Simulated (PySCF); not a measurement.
Two-component Hartree-Fock for Es⁸⁰⁺ (einsteinium, charge +80)

Start: [Ar] 3d1; 3d5/2 filled at m_j = +5/2. Calculated with PySCF 2.14 in an uncontracted even-tempered set (14 s from 33 bohr⁻², ratio 2.8; 13 p from 43 bohr⁻², ratio 2.8; 8 d from 43 bohr⁻², ratio 2.8; 3 f from 130 bohr⁻², ratio 3): generalised Hartree-Fock with the X2C-1e Hamiltonian and a Gaussian nucleus; one run each with spin-orbit coupling (SO) screened by Boettger's factors, then bare. This is a chosen level, not necessarily the ground level.

| spinor shell | electrons | ε, screened SO (eV) | ε, bare SO (eV) | weight of nominal j (bare SO) | rms radius, bare SO (bohr) |
| --- | --- | --- | --- | --- | --- |
| 1s1/2 | 2 | -146441.6 | -146436.2 | 1.000 | 0.0136 |
| 2s1/2 | 2 | -33974.0 | -33972.6 | 1.000 | 0.0547 |
| 2p1/2 | 2 | -33114.3 | -33237.5 | 1.000 | 0.0453 |
| 2p3/2 | 4 | -27498.0 | -27471.7 | 1.000 | 0.0557 |
| 3s1/2 | 2 | -13230.6 | -13230.2 | 1.000 | 0.136 |
| 3p1/2 | 2 | -12880.1 | -12911.8 | 1.000 | 0.127 |
| 3d5/2 | 1 | -10720.5 | -10707.7 | 1.000 | 0.127 |

Where does 3p3/2 lie, and what is the 3p spin-orbit splitting (bare SO)?

At -11381.6 eV, 1530.2 eV above 3p1/2.

| quantity | screened SO | bare SO |
| --- | --- | --- |
| E (hartree) | -25837.86575 | -25844.12612 |
| M_J | 5/2 | 5/2 |
| ⟨J²⟩ | 8.750 | 8.750 |
| ⟨L²⟩ | 6.228 | 6.239 |
| ⟨S²⟩ | 0.978 | 0.989 |

Each row is a mean over spinors that exchange with the open shell spreads, by up to 38.063 eV (3p3/2).

Breit and QED terms are absent; they matter most for the inner s and p1/2 levels.

Densities and radii are taken from the X2C orbitals without a picture-change correction, which distorts them close to the nucleus.
